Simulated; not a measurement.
Gas-phase electronic energies from the program, PBE0-D4/def2-TZVP geometries. CBS: MP2 limit from def2 TZ/QZ plus the TZ coupled-cluster correction, frozen cores. Functionals use def2-TZVPP. B3LYP here is the variant with VWN-RPA as its local correlation; programs differ in this. For Br outer-core shells are correlated without core-valence functions, which leaves a few kJ/mol of doubt a bond. Scalar relativity is left out up to krypton. One conformer a species, not always the lowest.

`B/C=C/B` + `C[SiH](O)Br` → `BO[SiH](C)Br` + `BC=C`  (ligand exchange at a B–C bond)

| level | ΔE (kJ/mol) | difference from CCSD(T)/CBS |
| --- | --- | --- |
| PBE-D4 | -120.5 | 4.7 |
| PBE0-D4 | -121.8 | 3.4 |
| B3LYP-D4 | -128.7 | -3.5 |
| ωB97M-V | -127.4 | -2.2 |
| B2PLYP | -127.5 | -2.3 |
| r2SCAN | -124.2 | 1.0 |
| B3LYP | -126.5 | -1.3 |
| HF/def2-TZVPP | -131.4 | -6.2 |
| SCS-MP2/def2-TZVPP | -127.4 | -2.2 |
| CCSD/def2-TZVPP | -127.2 | -2.0 |
| CCSD(T)/def2-TZVPP | -126.8 | -1.6 |
| HF/def2-QZVPP | -132.2 | -7.0 |
| SCS-MP2/def2-QZVPP | -126.7 | -1.5 |
| HF/CBS(def2) | -132.3 | -7.1 |
| MP2/CBS(def2) | -124.4 | 0.8 |
| CCSD/CBS(def2) | -125.7 | -0.5 |
| CCSD(T)/CBS | -125.2 | 0 |

Largest T1 diagnostic among the species: 0.011.

In def2-TZVPP, CCSD(T) changes the Hartree–Fock value by +4.6 kJ/mol (the triples alone add +0.5 kJ/mol) and MP2 changes it by +5.4 kJ/mol.

CCSD(T)/CBS has its own doubt, a few kJ/mol and more with outer-core shells, so smaller differences from it don't rank the levels.

Wall-clock times of runs on species here (8 to 11 atoms): PBE-D4/def2-TZVPP single point (4 runs), 0.85 to 2.5 s each; B97M-V/def2-TZVPP single point (3 runs), 2.5 to 9.5 s each; MP2/def2-QZVPP single point (4 runs), 6 to 23 s each; PBE0-D4/def2-TZVP vibrational analysis (3 runs), 45 s to 2 min each. They ran on 2 to 4 threads of various AMD EPYC, Arm Neoverse and Intel Xeon processors (where recorded). Some hosts were shared, and the program was a development build.
